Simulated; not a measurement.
Species: C4H13NSi, net charge 0, singlet state. 
Geometry from a B3LYP-D3(BJ)/def2-TZVP optimisation:
SMILES: CC(C)(C)N[SiH3]
```xyz
19

C     -1.4149    -0.4930     1.1994
C     -0.8077    -0.0181    -0.1297
C     -1.7946     0.9058    -0.8489
C     -0.4991    -1.2266    -1.0159
N      0.4354     0.7313     0.1087
Si     2.0235     0.1027     0.3213
H     -1.6347     0.3606     1.8442
H     -0.7170    -1.1444     1.7278
H     -2.3443    -1.0440     1.0380
H     -1.3785     1.2406    -1.7997
H     -2.0083     1.7885    -0.2407
H     -2.7407     0.3960    -1.0400
H     -0.0580    -0.9108    -1.9619
H      0.1944    -1.9144    -0.5258
H     -1.4133    -1.7820    -1.2276
H      0.2623     1.6300     0.5346
H      2.5748    -0.4575    -0.9359
H      2.1304    -0.9778     1.3411
H      2.8539     1.2493     0.7579
```

Wanted: atomisation energy (electronic, to ground-state atoms); the coupled-cluster value holds the core correlation from cc-pwCVTZ, in eV. Valence correlation only, unless marked. Open shells are spin-unrestricted. No spin-orbit coupling. No relativistic terms. CBS marks a two-point X^-3 extrapolation of the correlation energy; Hartree-Fock from the larger set. The bracket is a focal-point correction in the basis named.

Level to compare with: RI-MP2/CBS(aug-cc-pV(T+d)Z,aug-cc-pV(Q+d)Z)+[CCSD(T)-MP2]/aug-cc-pV(T+d)Z plus the core term, 73.68 eV. It is a level with limits of its own, and the differences hold the functionals' basis error too.

Rank these functionals by how close they come to RI-MP2/CBS(aug-cc-pV(T+d)Z,aug-cc-pV(Q+d)Z)+[CCSD(T)-MP2]/aug-cc-pV(T+d)Z, closest first: revPBE/def2-TZVPD; wB97M-V/def2-TZVPD; HSE06/def2-TZVPD; SVWN5/def2-TZVPD.

wB97M-V/def2-TZVPD (range-separated hybrid meta-GGA with VV10, 73.52 eV, difference -0.16), HSE06/def2-TZVPD (screened hybrid, 73.14 eV, difference -0.54), revPBE/def2-TZVPD (GGA, 71.36 eV, difference -2.32), SVWN5/def2-TZVPD (LDA, 82.74 eV, difference 9.06)
